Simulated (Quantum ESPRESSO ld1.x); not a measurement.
Results of a calculation; reference values are marked as such.
Species: Cm4+. Configuration: [Rn] 5f6 (the NIST ground configuration). Code: ld1.x of Quantum ESPRESSO 7.5. Model: Dirac Kohn-Sham, PBE, spin-unpolarised, spherical densities, point nucleus; open shells fill j = l - 1/2 first.

Spin-orbit splittings of the eigenvalues, e(l+1/2) - e(l-1/2), with zeta = 2 splitting/(2l+1) and mean radii in bohr:

shell  occ.  splitting (eV)  zeta (eV)  <r> j=l-1/2  <r> j=l+1/2
2p        6            4745       3163      0.04253      0.05334
3p        6            1106      737.1       0.1292       0.1486
3d       10           218.4      87.37       0.1278       0.1334
4p        6           294.5      196.3       0.2961       0.3337
4d       10           53.28      21.31       0.3287       0.3397
4f       14           14.39      4.110       0.3250       0.3303
5p        6           73.38      48.92       0.6349       0.7142
5d       10           10.99      4.395       0.7879       0.8150
5f        6           1.518     0.4337        1.141        1.167
6p        6           13.03      8.688        1.457        1.665
6d        0           1.254     0.5016        2.170        2.245

Timing: the calculation behind this needed 2.5 s on one thread (processor not recorded).
